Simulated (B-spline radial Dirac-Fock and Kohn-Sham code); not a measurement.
## Subshell cross sections of Bk³⁺, photon energy 2790 eV

System: berkelium as Bk³⁺ in the configuration [Rn] 5f8.

The computed values come from a radial finite-basis atomic code: a relativistic central-field model (Hartree-Slater potential of the initial state, Latter tail, multipole expansion of the photon field, Dirac-Fock thresholds). The asymmetry parameter β is from the dipole term alone. Kinetic energies are from the vacuum level. Open shells are spread statistically over j, without multiplet splitting.

```
subshell  electrons  binding (eV)  kinetic (eV)  σ (kb)     β
      4s          2        1791.1         998.9    13.0  1.51
   4p1/2          2        1604.4        1185.6    13.9  1.28
   4p3/2          4        1290.6        1499.4    49.3  1.28
   4d3/2          4         995.6        1794.4    65.9  1.09
   4d5/2          6         939.0        1851.0    94.0  1.27
   4f5/2          6         548.7        2241.3    63.7  1.07
   4f7/2          8         533.8        2256.2    79.5  1.06
      5s          2         440.9        2349.1    4.35  1.62
   5p1/2          2         363.7        2426.3    4.55  1.59
   5p3/2          4         286.1        2503.9    13.2  1.50
   5d3/2          4         170.4        2619.6    13.5  1.30
   5d5/2          6         158.7        2631.3    18.9  1.41
   5f5/2       3.43         37.15        2752.8    3.85  1.13
   5f7/2       4.57         35.58        2754.4    4.71  1.11
      6s          2         91.42        2698.6   0.947  1.64
   6p1/2          2         66.06        2723.9   0.860  1.63
   6p3/2          4         52.39        2737.6    2.18  1.53
```

Branching ratios of the spin-orbit partners (statistical value in brackets): 4p 3.54 (2.00), 4d 1.43 (1.50), 4f 1.25 (1.33), 5p 2.89 (2.00), 5d 1.39 (1.50), 5f 1.22 (1.33), 6p 2.54 (2.00).

Run: 8.8 s of CPU time on 1 thread of Neoverse-V1 (shared host), peak memory 0.48 GiB.
